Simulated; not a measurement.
`F[Si]1([SiH3])CC1` + H₂S → `F[Si]1(S)CC1` + SiH₄ at 700 K and 1 bar (cleavage of the Si–Si bond).

Isolated molecules relaxed with PBE0-D4/def2-TZVP; ΔE leaves out vibrations. CCSD(T)/CBS adds triple-zeta CCSD(T) − MP2 to the extrapolated MP2 energy (def2 sets, frozen cores). This one scheme is used for every species. Each species was taken in one conformer, which may not be the lowest.

```csv
species,CCSD(T)/CBS energy (Eh),H − E (kJ/mol),S (J/(mol·K))
`F[Si]1([SiH3])CC1`,-758.28851,302.8,492.7
H₂S,-398.97279,64.8,236.9
`F[Si]1(S)CC1`,-865.81962,250.7,453.9
SiH₄,-291.46306,115.5,252.9
```

H − E and S are ideal-gas, rigid-rotor, harmonic terms from PBE0-D4/def2-TZVP, for one conformer and one mirror image of each species. 1 Eh = 2625.50 kJ/mol, R = 8.31446 J/(mol·K).

Question: By hand: ΔE, ΔH, ΔS and ΔG.

Answer: ΔE = (-865.81962) + (-291.46306) − (-758.28851) − (-398.97279) = -0.02138 Eh = -56.1 kJ/mol. Δ(H − E) = 250.7 + 115.5 − 302.8 − 64.8 = -1.4, so ΔH = -57.5 kJ/mol. ΔS = 453.9 + 252.9 − 492.7 − 236.9 = -22.8 J/(mol·K). ΔG = -57.5 − 700 × (-22.8)/1000 = -41.5 kJ/mol.

Question: By hand: the equilibrium constant, and the temperature at which ΔG would vanish if ΔH and ΔS stayed fixed.

Answer: log₁₀ K = −ΔG/(RT ln 10) = 3.1. ΔG = 0 at ΔH/ΔS = 2522 K, far beyond where these terms or the molecules hold.

ΔH outweighs TΔS. A doubt of 5 kJ/mol in ΔE shifts log₁₀ K by 0.4 here. Other conformers and mirror images would add mixing entropy, several J/(mol·K) or more a flexible species. These are equilibria of isolated gas molecules and say nothing of rates. Largest T1 diagnostic: 0.012 (customary marks: 0.02 for closed shells, 0.045 for open ones).

Wall-clock times of runs on species here (3 to 12 atoms): PBE0-D4/def2-TZVP relaxation (4 runs), 0.6 to 42 s each; PBE0-D4/def2-TZVP vibrational analysis (4 runs), 2.9 s to 3.7 min each. They ran on 2 to 4 threads of AMD EPYC 9R45 or Arm Neoverse V1 (where recorded). Some hosts were shared, so the times are rough. The program was a development build.
